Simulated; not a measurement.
The numbers below are computed, except where a source is named.
Species: Gd2+. Configuration: [Xe] 4f7 5d1 (the NIST ground configuration). Level of theory: Dirac Kohn-Sham, LDA (Slater exchange, Perdew-Wang correlation), spin-unpolarised, spherical densities, finite nucleus; open shells fill j = l - 1/2 first; Fermi nuclear charge, rms radius 5.1569 fm (a radial shooting solver on a logarithmic mesh with Libxc functionals).

Spin-orbit splittings of the eigenvalues, e(l+1/2) - e(l-1/2), with zeta = 2 splitting/(2l+1) and mean radii in bohr:

shell  occ.  splitting (eV)  zeta (eV)  <r> j=l-1/2  <r> j=l+1/2
2p        6           695.0      463.3      0.07749      0.08432
3p        6           142.5      95.00       0.2338       0.2469
3d       10           31.08      12.43       0.2188       0.2229
4p        6           31.88      21.25       0.5650       0.5948
4d       10           5.762      2.305       0.6305       0.6410
4f        7          0.7570     0.2163       0.8566       0.8688
5p        6           4.437      2.958        1.489        1.583
5d        1          0.3627     0.1451        2.334        2.381
5f        0        0.006280   0.001794        6.583        6.600
6p        0          0.6081     0.4054        3.968        4.159
6d        0         0.06604    0.02642        6.251        6.325

Run time: the calculation behind this needed 0.24 s (wall time) on one thread (processor not recorded).
